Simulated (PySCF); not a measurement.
One of the candidates below gave these computed data.

All candidates are C7H9N.

- Rotational structure: rotational constants A, B, C: 5.864, 1.055, 0.993 GHz [GFN2-xTB]
- 13C NMR: chemical shifts (computed TMS as zero) by class: 138.4 (1 C), 129.9 (1 C), 127.8 (1 C), 37.7 (1 C), 35.8 (1 C), 16.8 (1 C), 15.5 (1 C) ppm [GIAO PBE0/pcSseg-1]
- 1H NMR: chemical shifts (computed TMS as zero) by class: 5.69 (1 H), 3.16 (1 H), 3.14 (1 H), 3.12 (1 H), 3.10 (1 H), 2.81 (1 H), 1.72 (3 H) ppm [GIAO PBE0/pcSseg-1]
- Dipole: 4.31 D [PBE0/pcSseg-1]
- NMR, other nuclei: isotropic shieldings of nuclei other than C and H, by class: -32 (1 N) ppm [GIAO PBE0/pcSseg-1]

Gas-phase values; electronic properties from PySCF, density fitting. Levels stand in brackets. Geometry: GFN2-xTB; no solvent, vibrations or thermal averaging. NMR values are class means; diastereotopic atoms form classes of their own.

Question: Which candidate is it?
A. `CC=C1CC(C#N)C1`
B. `NCc1ccccc1`
C. `CCc1ccncc1`

Answer: A. It is `CC=C1CC(C#N)C1`. Numbering: `[CH3:1][CH:2]=[C:3]1[CH2:4][CH:5]([C:6]#[N:7])[CH2:8]1`. Its formula, C7H9N, gives 4 degrees of unsaturation: 1 ring and 3 π bonds in the structure found. 7 carbons fall into 7 classes; from least to most shielded: fully substituted alkene carbon [C3] (138.4 ppm), alkene CH carbon [C2] (129.9 ppm), nitrile carbon [C6] (127.8 ppm), allylic carbon [C4] (37.7 ppm), allylic carbon [C8] (35.8 ppm), allylic carbon [C1] (16.8 ppm), sp3 carbon next to a nitrile [C5] (15.5 ppm). Hydrogen classes from least to most shielded: 1 H on an alkene CH carbon, C2 (5.69 ppm), 1 H on an allylic carbon, C8 (3.16 ppm), 1 H on an allylic carbon, C4 (3.14 ppm), 1 H on an allylic carbon, C4 (3.12 ppm), 1 H on an allylic carbon, C8 (3.10 ppm), 1 H on an sp3 carbon next to a nitrile, C5 (2.81 ppm), 3 H on an allylic carbon, C1 (1.72 ppm). The other shieldings belong to: -32 ppm, nitrile nitrogen [N7]. The optimised geometry has point group C1 and is an asymmetric top.

The others, at the same levels:
- `CCc1ccncc1` fails: it has 5 carbon classes against 7; its computed 13C shifts are 159.8 (1 C), 156.1 (2 C), 127.9 (2 C), 34.8 (1 C), 22.1 (1 C) ppm, 1H shifts are 8.90 (2 H), 7.23 (2 H), 2.64 (2 H), 1.23 (3 H) ppm and rotational constant A is 4.776 GHz (against 5.864 GHz).
- `NCc1ccccc1` fails: it has 5 carbon classes against 7; its computed 13C shifts are 153.5 (1 C), 135.0 (2 C), 132.4 (2 C), 131.8 (1 C), 54.6 (1 C) ppm, 1H shifts are 7.65 (2 H), 7.53 (1 H), 7.48 (2 H), 3.82 (2 H), 0.69 (2 H) ppm and rotational constant A is 4.618 GHz (against 5.864 GHz).

Each candidate is one conformer, not necessarily the lowest. The conformers computed, where there is a choice (atom-mapped SMILES and torsion angles):
- `[CH3:1][CH2:2][c:3]1[cH:4][cH:5][n:6][cH:7][cH:8]1`: C1–C2–C3–C4 89°
- `[NH2:1][CH2:2][c:3]1[cH:4][cH:5][cH:6][cH:7][cH:8]1`: N1–C2–C3–C4 -88°, H–N1–C2–C3 59°, H–N1–C2–C3 -59°

Time and hardware: 5 timed runs behind this (inputs of 17 atoms) took 26 to 62 s of wall time each (median 46 s), on one thread (processor not recorded).
